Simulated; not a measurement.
The mendelevium ion Md34+, 67 electrons, occupied as [Kr] 4d10 4f14 5s2 5p5. Calculated with a radial shooting solver on a logarithmic mesh with Libxc functionals: scalar-relativistic Kohn-Sham, PBE, spin-unpolarised, spherical densities, finite nucleus; Fermi nuclear charge, rms radius 5.89 fm (estimated from 0.836 A^(1/3) + 0.57 fm).

Radial electron density D(r) = 4 pi r^2 rho(r):

r (bohr)  D(r) (e/bohr)
0.001406          53.69
0.001598          61.40
0.001816          69.82
0.002064          78.90
0.002365          89.13
0.002688          99.13
0.003055          109.2
0.003472          119.2
0.003977          129.0
0.004521          137.2
0.005138          143.9
0.005839          148.5
0.006637          150.9
0.007604          150.6
0.008642          147.8
0.009822          143.3
0.01116           137.9
0.01279           132.9
0.01454           130.6
0.01652           132.2
0.01878           139.0
0.02134           150.9
0.02445           167.8
0.02779           184.4
0.03158           197.7
0.0359            203.8
0.04113           200.1
0.04674           188.2
0.05312           173.1
0.06038           161.8
0.06862           160.6
0.07862           171.7
0.08936           187.8
0.1016            198.4
0.1154            194.2
0.1322            172.6
0.1503            146.3
0.1708            128.4
0.1942            126.9
0.2207            137.0
0.2528            144.5
0.2873            135.9
0.3266            112.0
0.3712            82.25
0.4252            55.98
0.4833            39.89
0.5493            29.17
0.6243            20.07
0.7096            11.78
0.8129            5.224
0.9239            1.844
1.05             0.4789
1.193           0.08797
1.367          0.009490
1.554         0.0007439

D(r) has 4 maxima, at r = 0.00702, 0.0368, 0.105, 0.253 bohr, and minima at 0.0148, 0.0654, 0.184 bohr, inside which lie 1.81, 10.71, 30.30 electrons.

Run time: the run behind this took 0.14 s (wall time) on one thread (processor not recorded).
